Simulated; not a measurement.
Exchange energies: the exact (Fock) value of the Kohn-Sham orbitals and density-functional approximations, as 100 (|E| - |E exact|)/|E exact|, negative where the magnitude is too small. Species: Hf43+ [Ar] 3d10 4s1; Eu [Xe] 4f7 6s2; Mg [Ne] 3s2. All-electron calculation, non-relativistic Kohn-Sham, PBE, spin-polarised, spherical densities, point nucleus. Program: a radial shooting solver on a logarithmic mesh with Libxc functionals. Every spin shell is full or empty, so the densities are truly spherical. Functionals are evaluated on that one density, not self-consistently.

| functional | Hf43+ | Eu | Mg |
|---|---|---|---|
| exact (hartree) | -215.314 | -230.294 | -15.9554 |
| LDA | -5.29 | -4.20 | -8.53 |
| revPBE | -0.41 | -0.13 | +0.13 |
| G96 | +0.22 | +0.55 | +0.18 |
| EV93 | -0.21 | -0.27 | +1.93 |
| APBE | +0.13 | +0.43 | +0.86 |
| revTPSS | -1.09 | -0.79 | -0.16 |
| r2SCAN | -0.23 | -0.04 | +0.15 |
| MS2 | -0.77 | -0.50 | +0.36 |

Run times: 3 timed runs behind this took 0.1 to 0.2 s of wall time each, on one thread (processor not recorded).
